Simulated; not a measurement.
C₂H₆ClFSi, SMILES `C[SiH2]C(F)Cl`, relaxed with RKS PBE0-D4/def2-TZVP in the Gaussian-basis code of the program from a PBE-D4/def2-SVP geometry. The force threshold is 0.005 eV/Å; the program also tests the step.

Charge 0, multiplicity 1.

Start:

```xyz
11

C    -1.365   -0.126   -0.773
Si    0.491    0.157   -0.662
C     0.994    0.107    1.199
F     0.309    1.087    1.885
Cl    0.563   -1.525    1.873
H    -1.621   -1.123   -0.361
H    -1.719   -0.070   -1.821
H    -1.898    0.643   -0.178
H     0.877    1.515   -1.184
H     1.289   -0.895   -1.380
H     2.080    0.230    1.403
```

(1) How much energy does the relaxation release, and in how many steps? (Estimate.)

(2) Which bonds change most? (Best estimate.)

(3) Give the relaxed structure. (Best estimate.)

Results:

(1) The calculation gave: 0.05 eV, in 6 steps.

(2) Computed: C3–Cl5 from 1.818 to 1.785 Å; C1–Si2 from 1.880 to 1.860 Å; C3–H11 from 1.111 to 1.092 Å; Si2–H9 from 1.506 to 1.488 Å.

(3) The program gave:
```xyz
11

C    -1.364   -0.126   -0.778
Si    0.470    0.155   -0.645
C     0.995    0.101    1.192
F     0.340    1.071    1.908
Cl    0.590   -1.496    1.878
H    -1.632   -1.108   -0.386
H    -1.686   -0.069   -1.820
H    -1.906    0.633   -0.210
H     0.862    1.496   -1.158
H     1.266   -0.887   -1.342
H     2.066    0.230    1.359
```

Wall-clock time of a run on this molecule (11 atoms): PBE0-D4/def2-TZVP relaxation, 21 s. It ran on 4 threads of Arm Neoverse V2. The host was shared, so the time is rough. The program was a development build.
